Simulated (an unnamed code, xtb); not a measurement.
# Relative energy of two structures of C2H5InO

We compare X, `OC[CH2][In]`, a singlet, with Y, a singlet given by its coordinates. Both are isolated molecules in the gas phase, relaxed with B3LYP-D3(BJ)/def2-SVP; the shapes shown needn't be the lowest conformers.

X (Å):

```xyz
9

C     0.2159    0.3230   -1.7111
C     1.5651   -0.2139   -2.1405
In    2.0427   -1.6850   -0.3780
O     0.0660    0.2542   -0.2641
H     0.4670    1.0485    0.1136
H    -0.0026    1.3616   -2.0306
H    -0.5974   -0.3046   -2.1092
H     1.5380   -0.6689   -3.1446
H     2.3393    0.5767   -2.1572
```

Y (Å):

```yaml
atoms:
  - { symbol: C, position_ang: [1.3300, -0.7665, -1.4716] }
  - { symbol: C, position_ang: [1.4473, -1.4634, -0.1360] }
  - { symbol: In, position_ang: [1.3043, 0.3426, 1.3715] }
  - { symbol: O, position_ang: [1.1754, 0.6577, -1.2075] }
  - { symbol: H, position_ang: [1.0950, 1.1593, -2.0310] }
  - { symbol: H, position_ang: [2.2269, -0.9066, -2.1041] }
  - { symbol: H, position_ang: [0.4542, -1.1076, -2.0556] }
  - { symbol: H, position_ang: [0.6318, -2.1827, 0.0447] }
  - { symbol: H, position_ang: [2.4032, -1.9985, -0.0146] }
```

Close contacts (Å): C1–C2 1.51, C1–O4 1.46, C2–In3 2.36, In3–O4 2.60, C1–H6 1.11, C1–H7 1.11, C2–H8 1.10, C2–H9 1.10, O4–H5 0.97.

Runs give these differences E(Y) − E(X): GFN2-xTB −0.07 kcal/mol; HF/STO-3G −3.85 kcal/mol (at GFN2-xTB geometries); r2SCAN-D4/def2-SVP −2.47 kcal/mol (at GFN2-xTB geometries).

Task: Estimate E(Y) − E(X) at the level CCSD(T)/def2-SVP + ΔMP2/def2-TZVPP.

Result: Too close to call at this level: CCSD(T)/def2-SVP + ΔMP2/def2-TZVPP gives E(Y) − E(X) = −1.72 kcal/mol.

Level by level:

| level | geometry | E(Y) − E(X) (kcal/mol) | departure from the last row (kcal/mol) | job, with rough time for the two |
| --- | --- | --- | --- | --- |
| GFN2-xTB | GFN2-xTB | −0.07 | +1.65 | optimisation |
| HF/STO-3G | GFN2-xTB | −3.85 | −2.13 | single point, 0.78 s |
| r2SCAN-D4/def2-SVP | GFN2-xTB | −2.47 | −0.75 | single point, 3.8 s |
| B3LYP-D3(BJ)/def2-SVP | B3LYP-D3(BJ)/def2-SVP | −1.75 | −0.03 | optimisation, 60 s |
| HF/def2-SVP | B3LYP-D3(BJ)/def2-SVP | −2.67 | −0.95 | part of the CCSD(T) run |
| MP2/def2-SVP | B3LYP-D3(BJ)/def2-SVP | −2.11 | −0.39 | part of the CCSD(T) run |
| CCSD(T)/def2-SVP | B3LYP-D3(BJ)/def2-SVP | −1.86 | −0.14 | single point |
| CCSD(T)/def2-SVP + ΔMP2/def2-TZVPP | B3LYP-D3(BJ)/def2-SVP | −1.72 |  | single point, 26 s |

GFN2-xTB finds them nearly level. The largest departure from CCSD(T)/def2-SVP + ΔMP2/def2-TZVPP is that of HF/STO-3G, 2.13 kcal/mol. The last row adds to CCSD(T) the change of the MP2 difference between the two basis sets, here +0.14 kcal/mol.

With harmonic frequencies from B3LYP-D3(BJ)/def2-SVP (ideal gas, rigid rotor, one conformer each, 298.15 K, 1 atm): on the last row, ΔE + ΔZPE = −1.90 kcal/mol. A mode under 50 cm⁻¹ makes harmonic enthalpies and free energies unreliable, so none is given.

The correlated steps freeze 7 core orbitals; the filled d shell of In is correlated, in a basis made for valence electrons. Atoms past krypton carry core potentials in the def2 sets, other sets are all-electron and non-relativistic, and no spin–orbit term is included. Run with the unnamed code, xtb 6.7.1; the last row on 2 threads of Arm Neoverse V1 on a shared host.
